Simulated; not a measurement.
Bk II, 96 electrons, occupied as [Rn] 5f8 7s2 (not the ground configuration).

Calculated with a radial shooting solver on a logarithmic mesh with Libxc functionals: scalar-relativistic Kohn-Sham, PBE, spin-polarised, spherical densities, finite nucleus; open shells are filled with parallel spins first (spin-orbit coupling, left out, can overturn this in heavy ions); Fermi nuclear charge, rms radius 5.82 fm (estimated from 0.836 A^(1/3) + 0.57 fm).

Energy parts (hartree):
| part | energy |
|---|---|
| total | -32047.9691 |
| kinetic | 38541.0450 |
| electron-nucleus | -81868.2882 |
| Hartree | 11798.7996 |
| exchange-correlation | -519.5254 |

Orbitals (lengths in bohr, moments of r in powers of bohr; r(max) is where P^2 peaks):
orbital	occ.	eigenvalue (hartree)	<r>	<1/r>	<r^2>	r(max)
1s down	1	-4853.503	0.01260	135.3	0.0002247	0.007360
1s up	1	-4853.503	0.01260	135.3	0.0002247	0.007360
2s up	1	-926.8018	0.05285	31.93	0.003333	0.04444
2s down	1	-926.8010	0.05284	31.93	0.003332	0.04444
2p up	3	-755.3142	0.04999	25.86	0.003069	0.03857
2p down	3	-755.3133	0.04999	25.86	0.003069	0.03857
3s up	1	-238.3039	0.1365	11.71	0.02136	0.1262
3s down	1	-238.2761	0.1365	11.71	0.02136	0.1262
3p up	3	-191.2746	0.1419	10.02	0.02340	0.1303
3p down	3	-191.2451	0.1419	10.02	0.02340	0.1303
3d up	5	-153.6514	0.1295	9.236	0.01958	0.1068
3d down	5	-153.6283	0.1295	9.237	0.01958	0.1068
4s up	1	-62.89258	0.2939	5.129	0.09741	0.2803
4s down	1	-62.87493	0.2939	5.128	0.09743	0.2803
4p up	3	-47.55566	0.3188	4.448	0.1153	0.3021
4p down	3	-47.54113	0.3188	4.448	0.1153	0.3021
4d up	5	-33.23972	0.3298	4.016	0.1250	0.3047
4d down	5	-33.22348	0.3298	4.016	0.1250	0.3047
4f up	7	-18.49327	0.3215	3.677	0.1203	0.2619
4f down	7	-18.46689	0.3214	3.678	0.1202	0.2620
5s up	1	-14.64775	0.6018	2.351	0.4047	0.5747
5s down	1	-14.56145	0.6005	2.358	0.4029	0.5739
5p up	3	-9.79436	0.6801	2.011	0.5189	0.6413
5p down	3	-9.68256	0.6783	2.018	0.5162	0.6400
5d up	5	-4.98477	0.7886	1.685	0.7057	0.7179
5d down	5	-4.85178	0.7866	1.691	0.7027	0.7157
6s up	1	-2.46755	1.311	1.011	1.920	1.205
6s down	1	-2.34602	1.324	0.9995	1.959	1.210
6p up	3	-1.29781	1.630	0.7937	2.990	1.448
6p down	3	-1.21126	1.662	0.7763	3.112	1.463
5f up	7	-0.61957	1.163	1.142	1.643	0.8906
5f down	1	-0.48987	1.201	1.120	1.785	0.8894
7s up	1	-0.39724	3.398	0.3682	12.93	2.999
7s down	1	-0.38254	3.480	0.3588	13.56	3.072

The highest occupied level is 7s down at -10.409 eV. The density falls to 0.001 e/bohr^3 at r = 4.77 bohr. The spin density at the nucleus is 1.89 e/bohr^3 (1s 0.09, 2s -3.04, 3s -23.27, 4s 22.25, 5s -84.41, 6s 70.90, 7s 19.38).

The calculation behind this needed 0.38 s on one thread (processor not recorded).
